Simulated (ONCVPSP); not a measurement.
# Logarithmic derivatives: Sm, ONCV

ONCVPSP 4.0.1 input, shortened (lines: element, Z, core and valence counts, functional; n l f; lmax; l rc ep ncon nbas qcut; lloc lpopt rc5 dvloc0; l nproj debl; icmod fcfact rcfact), PBE, scalar-relativistic:

```
  Sm 62.00   10    4        4      upf
    1    0    2.00
    2    0    2.00
    2    1    6.00
    3    0    2.00
    3    1    6.00
    3    2   10.00
    4    0    2.00
    4    1    6.00
    4    2   10.00
    4    3    6.00
    5    0    2.00
    5    1    6.00
    6    0    1.75
    6    1    0.25
    2
    0    2.35    0.00    4    8    5.60
    1    3.10    0.00    3    6    4.70
    2    3.20    0.41    4    8    3.50
    4    5    2.00    3.00
    0    2    1.70
    1    2    0.50
    2    2    3.40
    3    5.00    1.30
```

In the d channel the program set the typed energies aside and used -0.071, 3.329 Ha.

The phase is arctan(r·R′/R) of the radial function R(r), unwrapped; energies in Ha, scanned from -3 to 5 Ha. A pole is an energy at which the radial function vanishes at the test radius. The pseudo phase is shifted by a multiple of π to meet the all-electron one at the reference energy, and phase errors are pseudo minus all-electron; the curves can meet again beyond the range given. Levels narrower than the energy grid can be missing from the lists of poles.

**Question.** For each channel, where are the poles, and over which energies does the pseudopotential scatter like the atom?

**Answer.**

```csv
channel,radius (bohr),reference energy (Ha),"poles, all-electron","poles, pseudo",unbroken range about the reference energy with phases within 0.05 rad,phase error 1 Ha above the reference energy (rad)
s,2.39,-0.14,"-1.43, 3.10","-1.43, 3.03",below 4.5,-0.002
p,3.14,-0.05,"-0.81, 1.58","-0.81, 1.57, 4.70",below 2.5,-0.001
d,3.24,-0.07,"0.22, 2.40","0.23, 2.44",below 0.7,+0.233
```

Phases in the d channel:

```
E (Ha)  all-electron  pseudo
 -2.98         1.424   1.424
 -2.76         1.417   1.417
 -2.54         1.410   1.409
 -2.32         1.401   1.400
 -2.10         1.390   1.389
 -1.88         1.377   1.377
 -1.66         1.361   1.361
 -1.44         1.340   1.340
 -1.22         1.313   1.312
 -1.00         1.273   1.273
 -0.78         1.208   1.208
 -0.56         1.080   1.081
 -0.34         0.686   0.690
 -0.12        -0.794  -0.793
  0.10        -1.442  -1.440
  0.32        -1.649  -1.642
  0.54        -1.813  -1.793
  0.76        -2.088  -2.020
  0.98        -2.990  -2.675
  1.20        -4.098  -3.919
  1.42        -4.414  -4.355
  1.64        -4.540  -4.511
  1.86        -4.611  -4.593
  2.08        -4.658  -4.647
  2.30        -4.696  -4.688
  2.52        -4.730  -4.724
  2.74        -4.763  -4.760
  2.96        -4.802  -4.801
  3.18        -4.855  -4.854
  3.40        -4.942  -4.941
  3.62        -5.144  -5.134
  3.84        -5.992  -5.861
  4.06        -7.274  -7.174
  4.28        -7.572  -7.528
  4.50        -7.679  -7.650
  4.72        -7.734  -7.713
  4.94        -7.770  -7.752
```

The ONCVPSP run behind this took 8.8 s of wall time on one thread (processor not recorded).
